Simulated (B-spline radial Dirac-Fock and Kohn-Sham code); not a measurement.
## Ionisation of each subshell: Po⁵⁶⁺

System: Po⁵⁶⁺, configuration [Ar] 3d10; nuclear rms radius 5.5628 fm (A = 209).

The run's input, task.json:

```json
{"items": [{
  "Z": 84,
  "q": 56,
  "cfg": [[1, 0, 2], [2, 0, 2], [2, 1, 6], [3, 0, 2], [3, 1, 6], [3, 2, 10]],
  "A": 209,
  "rrms": 5.5628,
  "do": ["binding"]
}]}
```

Command: `python xray_run.py task.json out`

Level of theory: Dirac-Fock (average of configuration) total-energy differences with a finite nucleus, the Breit interaction including its frequency dependence, and self-energy and vacuum-polarisation corrections; an atomic code on a B-spline grid. Correlation energy is missing from these numbers. Energies are counted from the vacuum level.

All terms are in eV, carry their sign (relaxation lowers the binding energy) and add up to the binding energy; ⟨r⟩ is the mean radius of the orbital in the initial state.

```tsv
subshell	−ε (Koopmans)	relaxation	Breit	QED	binding energy	⟨r⟩ (bohr)
K	97054.3	-54.49	-348.67	-186.13	96465.0	0.016
L1	20305.1	-19.50	-42.41	-29.38	20213.8	0.064
L2	19631.4	-23.90	-69.65	-1.33	19536.6	0.053
L3	17157.1	-20.03	-39.98	-3.60	17093.5	0.062
M1	7263.7	-2.95	-9.41	-7.28	7244.0	0.164
M2	6969.0	-3.64	-15.25	-0.62	6949.4	0.155
M3	6378.7	-2.82	-8.51	-1.08	6366.3	0.170
M4	5919.9	-4.23	-7.38	0.38	5908.7	0.147
M5	5794.5	-3.82	-5.13	0.06	5785.6	0.152
```

For the deepest level, K (1s), the Breit terms make up -0.361 % of the binding energy, QED -0.193 % and orbital relaxation -0.056 %.

Spin-orbit splittings: 2p 2443.1 eV, 3p 583.2 eV, 3d 123.1 eV.

Going to the tabulated ground configuration of the next ion removes an electron from M5 (3d5/2), computed at 5785.6 eV. NIST lists 5785 ± 5 eV as the ionisation energy of this species (theoretical), -0.57 eV from the computed value, within the stated uncertainty.
